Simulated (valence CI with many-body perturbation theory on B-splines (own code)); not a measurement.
Results of a calculation; reference values are marked as such.
Energy levels of Fl³¹⁺

Method: valence CI with perturbative core correlation (CI+MBPT): five valence electrons over a frozen Dirac-Fock core [Xe] 4f14 5d10, a basis of 7 s, 7 p, 7 d, 7 f, 4 g, 2 h functions for each j, with the one-electron correlation potential Σ1 (screened to all orders), the two-electron term Σ2, the three-electron term Σ3, Breit, model QED; selected single and double excitations, second order for the rest, scaled by the run's own slope (own B-spline code, finite nucleus).

No measured spectrum was set against this ion. As an estimate, large intervals hold to a few tenths of a per cent, small ones and those within an open d or f shell to about a per cent. Core correlation moves these levels by up to 29000 cm⁻¹, and in measured spectra 5 to 20 % of such shifts remained as error; rates that hang on mixing are uncertain with them. Among the levels kept, up to 380 cm⁻¹ of a level comes from second order outside the variational space, and about a tenth of that is noise between levels of different J, which matters for small intervals. The start configuration was taken from a lighter ion of the sequence.

Levels 46 to 55 of 55, with energies above the lowest level, (5f5/2^5) J=5/2. "Leading %" is the weight of the configuration and term that name the level; weights of strongly mixed levels are sums over their largest components and can fall short. In the jj column 3d3/2^4 stands for four electrons in 3d with j = 3/2.

| No. | Configuration | Term | J | E (eV) | Leading % | g | Leading jj |
| --- | --- | --- | --- | --- | --- | --- | --- |
| 46 | 5f⁵ | ⁴G° | 7/2 | 19.489 | 20 | 1.159 | 5f5/2^3 5f7/2^2 (51 %) |
| 47 | 5f⁴6s | ²G | 7/2 | 19.545 | 34 | 0.977 | 5f5/2^3 5f7/2 6s (90 %) |
| 48 | 5f⁴6s | ⁴F | 3/2 | 19.586 | 34 | 0.593 | 5f5/2^3 5f7/2 6s (94 %) |
| 49 | 5f⁵ | ⁶F° | 9/2 | 19.588 | 30 | 1.082 | 5f5/2^3 5f7/2^2 (79 %) |
| 50 | 5f⁴6s | ²L | 15/2 | 19.716 | 34 | 0.961 | 5f5/2^3 5f7/2 6s (96 %) |
| 51 | 5f⁵ | ⁴P° | 3/2 | 20.127 | 35 | 1.558 | 5f5/2^3 5f7/2^2 (91 %) |
| 52 | 5f⁵ | ⁴L° | 15/2 | 20.154 | 49 | 1.007 | 5f5/2^3 5f7/2^2 (96 %) |
| 53 | 5f⁵ | ⁴H° | 9/2 | 20.166 | 33 | 1.029 | 5f5/2^3 5f7/2^2 (92 %) |
| 54 | 5f⁴6s | ⁴G | 5/2 | 20.178 | 48 | 0.858 | 5f5/2^3 5f7/2 6s (93 %) |
| 55 | 5f⁴6s | ²F | 5/2 | 20.240 | 27 | 1.083 | 5f5/2^3 5f7/2 6s (92 %) |

Where two levels of one J and parity lie close, their mixing, g and order are uncertain.

Timing: the calculation behind this took 26 min of wall time on one thread of Intel Xeon at 2.3 GHz. The host was shared, so the time is rough.
